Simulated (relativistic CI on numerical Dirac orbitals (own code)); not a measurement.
**Electric-dipole lines of Mc⁹⁷⁺**

These numbers are calculated, not measured: Dirac-Coulomb-Breit CI, separate exchange-only KLI orbitals for each configuration, QED by a radiative potential, unscaled Slater integrals (own radial code, finite nucleus).

Configuration list (outside the closed core [Ne]): 3s2.3p6, 3s2.3p5.3d, 3s.3p6.3d, 3s2.3p5.4s, 3s2.3p5.4p, 3s2.3p5.4d, 3s2.3p5.4f, 3s.3p6.4s, 3s.3p6.4p, 3s2.3p5.5s, 3p6.3d.4p, 3s.3p6.4d, 3s2.3p5.5p, 3s.3p6.4f, 3s2.3p5.5d, 3s2.3p5.5f, 3s2.3p5.5g, 3s2.3p5.6s, 3s2.3p5.6p, 3s2.3p5.6d, 3s.3p6.5s, 3s.3p6.5p, 3p6.3d2, 3p5.3d3, 3p5.3d2.4s, 3p5.3d2.4p, 3p5.3d2.4d, 3p5.3d2.4f, 3p6.3d.4s, 3p5.3d.4s2, 3p5.3d.4s.4p, 3p5.3d.4s.4d, 3p5.3d.4s.4f. Double excitations out of closed p, d and f shells are left out; levels of such configurations are missing from the list, as are those of other unlisted configurations, and high levels can miss mixing partners. These lack a partner that the ground configuration has and come out too high: 3s2.3p5.5s, 3s2.3p5.5p, 3s2.3p5.5d, 3s2.3p5.5f, 3s2.3p5.5g.

| λ vac (nm) | Lower | Upper | A (s⁻¹) | E lower (Ry) | E upper (Ry) |
| --- | --- | --- | --- | --- | --- |
| 0.15662 | 3s2.3p6 1S_0 [1] | 3s2.3p5.4d 1P°_1 [32] | 1.41e+15 | 0.000 | 581.830 |
| 0.16210 | 3s2.3p5.3d 3F°_2 [10] | 3s2.3p5.4f 3G_3 [171] | 1.46e+15 | 283.765 | 845.917 |
| 0.16230 | 3s.3p6.3d 3D_1 [12] | 3s.3p6.4f 3F°_2 [179] | 1.31e+15 | 315.501 | 876.982 |
| 0.16254 | 3s.3p6.3d 3D_2 [13] | 3s.3p6.4f 3F°_3 [180] | 1.45e+15 | 316.546 | 877.185 |
| 0.16261 | 3s2.3p5.3d 3P°_1 [3] | 3s2.3p5.4f 3D_2 [36] | 9.08e+14 | 33.120 | 593.536 |
| 0.16270 | 3s2.3p5.3d 3D°_2 [5] | 3s2.3p5.4f 3F_3 [37] | 1.16e+15 | 33.832 | 593.910 |
| 0.16271 | 3s2.3p5.3d 3F°_3 [4] | 3s2.3p5.4f 3G_4 [35] | 1.45e+15 | 33.141 | 593.189 |
| 0.17356 | 3s2.3p5.3d 3P°_2 [14] | 3s2.3p5.4f 3D_3 [175] | 1.39e+15 | 328.063 | 853.101 |
| 0.17367 | 3s.3p6.3d 3D_3 [16] | 3s.3p6.4f 3F°_4 [181] | 1.44e+15 | 359.270 | 883.982 |
| 0.17369 | 3s2.3p5.3d 3F°_3 [15] | 3s2.3p5.4f 3G_4 [176] | 1.45e+15 | 328.648 | 853.309 |
| 0.17395 | 3s2.3p5.3d 3F°_4 [6] | 3s2.3p5.4f 3G_5 [38] | 1.44e+15 | 76.014 | 599.879 |
| 0.17399 | 3s2.3p5.3d 1D°_2 [7] | 3s2.3p5.4f 1F_3 [39] | 1.20e+15 | 76.861 | 600.610 |
| 0.17415 | 3s.3p6.3d 1D_2 [17] | 3s.3p6.4f 1F°_3 [182] | 1.38e+15 | 361.351 | 884.624 |
| 0.17425 | 3s2.3p5.3d 3D°_3 [8] | 3s2.3p5.4f 3F_4 [40] | 1.29e+15 | 78.233 | 601.211 |
| 0.17537 | 3s2.3p5.3d 1P°_1 [9] | 3s2.3p5.4f 1D_2 [41] | 1.16e+15 | 82.007 | 601.638 |
| 0.31528 | 3s2.3p6 1S_0 [1] | 3s2.3p5.3d 3D°_1 [11] | 2.39e+14 | 0.000 | 289.038 |
| 0.32154 | 3s2.3p5.3d 3F°_3 [4] | 3s.3p6.3d 3D_2 [13] | 2.85e+14 | 33.141 | 316.546 |
| 0.32171 | 3s2.3p5.3d 3F°_4 [6] | 3s.3p6.3d 3D_3 [16] | 2.61e+14 | 76.014 | 359.270 |
| 0.36055 | 3s2.3p5.4d 3F°_3 [28] | 3s2.3p5.5f 3G_4 [151] | 2.28e+14 | 563.791 | 816.532 |
| 0.38175 | 3s2.3p5.4d 3F°_4 [30] | 3s2.3p5.5f 3G_5 [155] | 2.43e+14 | 581.451 | 820.158 |
| 0.38223 | 3s2.3p5.4d 3D°_3 [33] | 3s2.3p5.5f 3F_4 [158] | 2.16e+14 | 582.287 | 820.694 |
| 0.39624 | 3s2.3p5.4f 3G_4 [35] | 3s2.3p5.5g 3H°_5 [160] | 4.03e+14 | 593.189 | 823.167 |
| 0.39642 | 3s2.3p5.4f 3D_2 [36] | 3s2.3p5.5g 3G°_3 [161] | 3.20e+14 | 593.536 | 823.409 |
| 0.39680 | 3s2.3p5.4f 3F_3 [37] | 3s2.3p5.5g 3G°_4 [162] | 3.58e+14 | 593.910 | 823.567 |
| 0.40457 | 3s2.3p5.4f 3G_5 [38] | 3s2.3p5.5g 3H°_6 [163] | 4.06e+14 | 599.879 | 825.121 |
| 0.40533 | 3s2.3p5.4f 1F_3 [39] | 3s2.3p5.5g 1G°_4 [165] | 3.59e+14 | 600.610 | 825.429 |
| 0.40612 | 3s2.3p5.4f 3F_4 [40] | 3s2.3p5.5g 3G°_5 [166] | 3.77e+14 | 601.211 | 825.593 |
| 0.40755 | 3s2.3p5.4f 1D_2 [41] | 3s2.3p5.5g 1F°_3 [164] | 3.55e+14 | 601.638 | 825.232 |
| 0.80615 | 3s2.3p5.4p 3D_2 [21] | 3s2.3p5.4d 3F°_3 [28] | 4.40e+13 | 450.752 | 563.791 |
| 0.82769 | 3s2.3p5.4s 3P°_2 [18] | 3s2.3p5.4p 3D_3 [22] | 4.34e+13 | 438.462 | 548.559 |

Terms are leading LS components. Brackets give the number of a level in order of energy, since labels repeat. The list gives strong lines, with weight on those to low levels, without lines whose two gauges differ by over a factor of 2.5, among the lowest 400 of 2050 levels, so that lines to higher ones, which can be the strongest, are missing. Levels whose partners in the same complex of configurations lie outside the list can be far off, and so can their lines. Rates are taken at the computed energies, electric ones in the length gauge.

At this charge energies of transitions that change n are usually good to better than 1 %, and those within a shell (Δn = 0) to a few per cent.

(1) From the table, what is the radiative lifetime of 3s2.3p5.4d 1P°_1?

Results:

(1) The listed rates from this level add up to about 1.41e+15 s⁻¹, 100 % of its decay; with all channels τ = 7.06e-16 s.

LS names give the leading component of a level, which can be under half, so a name can repeat, a term be missing and a line seem to break the LS rules.

Run time: the run behind this took 3.3 s (wall time) on one thread of Intel Xeon 6975P-C (Granite Rapids). The host was shared, so the time is rough.
